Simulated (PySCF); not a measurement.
**Finite-field polarisability of Ar²⁺ (argon, charge +2)**

[Ne] 3s2 3p4, high-spin 3P determinant. Calculation: PySCF 2.14, in dyall-acv3z (19s12p6d4f, 113 functions); scalar relativity by spin-free X2C-1e. Frozen: [Ne]. Energy changes in a uniform field (μhartree):

```json
{"axis": "x", "F (au)": "0.0064", "HF": "-98.996", "MP2": "-97.605", "CCSD": "-97.092", "CCSD(T)": "-97.041"}
{"axis": "x", "F (au)": "0.0128", "HF": "-396.004", "MP2": "-390.443", "CCSD": "-388.389", "CCSD(T)": "-388.189"}
{"axis": "y", "F (au)": "0.0065", "HF": "-98.633", "MP2": "-98.603", "CCSD": "-98.424", "CCSD(T)": "-98.475"}
{"axis": "y", "F (au)": "0.013", "HF": "-394.578", "MP2": "-394.461", "CCSD": "-393.744", "CCSD(T)": "-393.950"}
```

By symmetry the remaining axis equals x.

Problem. Derive α along x at CCSD(T) from the two fields.

Solution. With ΔE = −αF²/2 − γF⁴/24, α = −(16 ΔE(F) − ΔE(2F))/(6F²) = 4.738 bohr³.

Problem. And the mean polarisability at each level?

Solution. The components xx, yy, zz at CCSD(T) are 4.738, 4.661, 4.738, the third axis being equal by symmetry to one of the two computed. Means: HF 4.779, MP2 4.733, CCSD 4.713, CCSD(T) 4.713 bohr³.
